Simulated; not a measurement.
Ideal-gas functions of CHBOS (`S=C1BO1`) at 500 K and 1 bar, from a frequency run at PBE0-D4/def2-TZVP.

Molar mass 71.9 g/mol, point group Cs (symmetry number 1), electronic degeneracy 1, moments of inertia 14.131, 122.635, 136.766 u Å². Harmonic wavenumbers (cm⁻¹, unscaled): 365, 390, 643, 711, 800, 961, 1272, 1550, 2775.

Use S(trans) = R[1.5 ln M + 2.5 ln T − 1.1517]; rotational temperatures θ = 24.2544 K / I; S(rot) = R[ln(√π/σ · √(T³/θAθBθC)) + 1.5]; for each mode x = 1.438777 ν̃/T, S = R[x/(eˣ − 1) − ln(1 − e⁻ˣ)] and H = RT x/(eˣ − 1); 1 cm⁻¹ = 0.0119627 kJ/mol; R = 8.31446 J/(mol·K).

Problem. By hand: the entropy, in J/(mol·K).

Solution. Translation 172.9. Rotation: θ = 1.7164, 0.1978, 0.1773 K, giving 106.4. Vibration, mode by mode: 8.28, 7.78, 4.29, 3.68, 3.00, 2.09, 1.02, 0.53, 0.03, in all 30.7. Electronic 0.0. Sum 310.0 J/(mol·K).

Problem. By hand: H − E and G − E in kJ/mol, counted from the electronic energy.

Solution. Zero-point energy ½ × 9467 × 0.0119627 = 56.6; thermal vibration 9.8; translation, rotation and pV give 4 RT = 16.6. H − E = 83.0 kJ/mol, and G − E = 83.0 − 500 × 310.0/1000 = -72.0 kJ/mol.

Vibration gives 10 % of the entropy.

Wall times of runs on this molecule (5 atoms): PBE0-D4/def2-TZVP relaxation, 18 s; PBE0-D4/def2-TZVP vibrational analysis, 46 s. They ran on 2 threads of Arm Neoverse V1. The hosts were shared, and the program was a development build.
